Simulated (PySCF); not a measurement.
## Atomic charges against the basis set

Butyl vinyl ether, C6H12O.
Geometry (PBE0-D3(BJ)/def2-SVP, Å), atoms numbered from 1 in this order:
```
atom  x, y, z in Å
C1     4.3580    0.3371   -0.2405
C2     3.7138   -0.6109    0.4507
O3     2.3938   -0.7469    0.6405
C4     1.5445    0.2118    0.0566
C5     0.1145   -0.1275    0.4090
C6    -0.8886    0.8523   -0.1824
C7    -2.3290    0.5167    0.1690
H8     3.8525    1.1531   -0.7587
H9     5.4462    0.2991   -0.2942
H10    4.2548   -1.4159    0.9581
H11    1.6880    0.2205   -1.0414
H12    1.8104    1.2219    0.4243
H13   -0.1015   -1.1510    0.0584
H14    0.0192   -0.1522    1.5079
H15   -0.6519    1.8734    0.1657
H16   -0.7721    0.8768   -1.2805
H17   -3.0324    1.2387   -0.2724
H18   -2.6060   -0.4850   -0.1966
H19   -2.4855    0.5227    1.2595
```

PBE0 throughout (PySCF), one geometry, spherical d and f functions. Isolated species at its PBE0-D3(BJ)/def2-SVP geometry (one conformer only). The first 7 of 14 kinds of atom are listed.

Mulliken charges (e):

| basis | functions | C1 | C2 | O3 | C4 | C5 | C6 | C7 |
| --- | --- | --- | --- | --- | --- | --- | --- | --- |
| STO-3G | 47 | -0.227 | +0.011 | -0.188 | -0.033 | -0.144 | -0.138 | -0.231 |
| pcSseg-0 | 87 | -0.520 | +0.128 | -0.668 | -0.088 | -0.487 | -0.545 | -0.624 |
| 6-31G | 87 | -0.416 | +0.135 | -0.529 | -0.071 | -0.314 | -0.326 | -0.489 |
| 6-31G* | 122 | -0.477 | +0.139 | -0.455 | -0.071 | -0.342 | -0.329 | -0.523 |
| cc-pVDZ | 158 | -0.155 | +0.093 | -0.260 | +0.103 | -0.069 | -0.128 | -0.071 |
| def2-SVP | 158 | -0.185 | +0.129 | -0.329 | +0.150 | -0.079 | -0.132 | -0.060 |
| pcSseg-1 | 179 | -0.320 | +0.111 | -0.459 | +0.058 | -0.244 | -0.303 | -0.268 |
| 6-311+G(2d,p) | 261 | -0.332 | +0.190 | -0.295 | -0.283 | -0.168 | -0.046 | -0.693 |
| aug-cc-pVDZ | 269 | +0.738 | +0.875 | -0.406 | +0.799 | +0.542 | +0.672 | +0.377 |
| def2-TZVP | 289 | -0.370 | +0.035 | -0.219 | -0.076 | -0.175 | -0.198 | -0.360 |

IAO charges (e):

```csv
basis,functions,C1,C2,O3,C4,C5,C6,C7
STO-3G,47,-0.358,-0.028,-0.167,-0.117,-0.258,-0.253,-0.391
pcSseg-0,87,-0.423,+0.047,-0.301,-0.068,-0.266,-0.265,-0.418
6-31G,87,-0.429,+0.040,-0.308,-0.076,-0.259,-0.256,-0.427
6-31G*,122,-0.424,+0.069,-0.322,-0.043,-0.251,-0.243,-0.407
cc-pVDZ,158,-0.431,+0.067,-0.317,-0.043,-0.250,-0.241,-0.406
def2-SVP,158,-0.422,+0.069,-0.316,-0.038,-0.245,-0.237,-0.396
pcSseg-1,179,-0.433,+0.067,-0.323,-0.044,-0.250,-0.244,-0.406
"6-311+G(2d,p)",261,-0.445,+0.067,-0.328,-0.048,-0.257,-0.249,-0.419
aug-cc-pVDZ,269,-0.445,+0.067,-0.327,-0.046,-0.255,-0.247,-0.417
def2-TZVP,289,-0.444,+0.070,-0.328,-0.045,-0.257,-0.249,-0.420
```

Hirshfeld charges (e):

```tsv
basis	functions	C1	C2	O3	C4	C5	C6	C7
STO-3G	47	-0.133	+0.032	-0.099	+0.069	-0.013	-0.008	-0.041
pcSseg-0	87	-0.160	+0.027	-0.100	+0.021	-0.055	-0.046	-0.099
6-31G	87	-0.161	+0.025	-0.125	+0.025	-0.054	-0.048	-0.098
6-31G*	122	-0.161	+0.023	-0.112	+0.022	-0.058	-0.051	-0.099
cc-pVDZ	158	-0.162	+0.022	-0.086	+0.012	-0.067	-0.056	-0.107
def2-SVP	158	-0.163	+0.025	-0.092	+0.012	-0.069	-0.058	-0.110
pcSseg-1	179	-0.162	+0.026	-0.101	+0.011	-0.071	-0.061	-0.112
6-311+G(2d,p)	261	-0.161	+0.020	-0.111	+0.006	-0.077	-0.068	-0.113
aug-cc-pVDZ	269	-0.163	+0.022	-0.107	+0.003	-0.081	-0.071	-0.120
def2-TZVP	289	-0.163	+0.022	-0.105	+0.005	-0.076	-0.067	-0.116
```

Q: Which scheme is steadiest as the basis changes?

A: Largest range over the bases for any column: Hirshfeld 0.08 e, IAO 0.16 e, Mulliken 1.26 e. Hirshfeld charges move least and Mulliken charges most, counted in e. Without the minimal STO-3G basis the ranges are Hirshfeld 0.04, IAO 0.04, Mulliken 1.26 e.

Q: How much do the charges still move between the two largest bases, aug-cc-pVDZ and def2-TZVP?

A: At most, over all atoms: Mulliken 1.108 e, IAO 0.003 e, Hirshfeld 0.004 e.

Q: What do the same runs give for the total energy, the frontier levels and the dipole moment?

A: 
```csv
basis,energy (Eh),HOMO (eV),LUMO (eV),μ (D)
STO-3G,-306.8584,-3.84,4.47,1.16
pcSseg-0,-309.9741,-6.62,1.21,1.17
6-31G,-310.5952,-6.40,1.38,1.18
6-31G*,-310.6782,-6.31,1.51,1.02
cc-pVDZ,-310.7014,-6.45,1.27,1.02
def2-SVP,-310.4619,-6.54,1.18,1.04
pcSseg-1,-310.6481,-6.63,1.03,1.09
"6-311+G(2d,p)",-310.7750,-6.64,0.36,1.13
aug-cc-pVDZ,-310.7213,-6.63,-0.05,1.11
def2-TZVP,-310.8000,-6.63,0.92,1.06
```

The dipole is fixed by the density alone, so its range of 0.16 D shows that the density itself changes with the basis, not only its division among atoms.

Run times: 10 timed runs behind this (inputs of 19 atoms) took 4.1 to 70 s of wall time each (median 21 s), on one thread (processor not recorded). Of these: PBE0/STO-3G NMR shielding, 4.1 s; PBE0/pcSseg-0 NMR shielding, 10 s; PBE0/cc-pVDZ NMR shielding, 20 s; PBE0/def2-SVP NMR shielding, 21 s; PBE0/6-311+G(2d,p) NMR shielding, 37 s; PBE0/def2-TZVP NMR shielding, 70 s. This isn't a like-for-like benchmark.
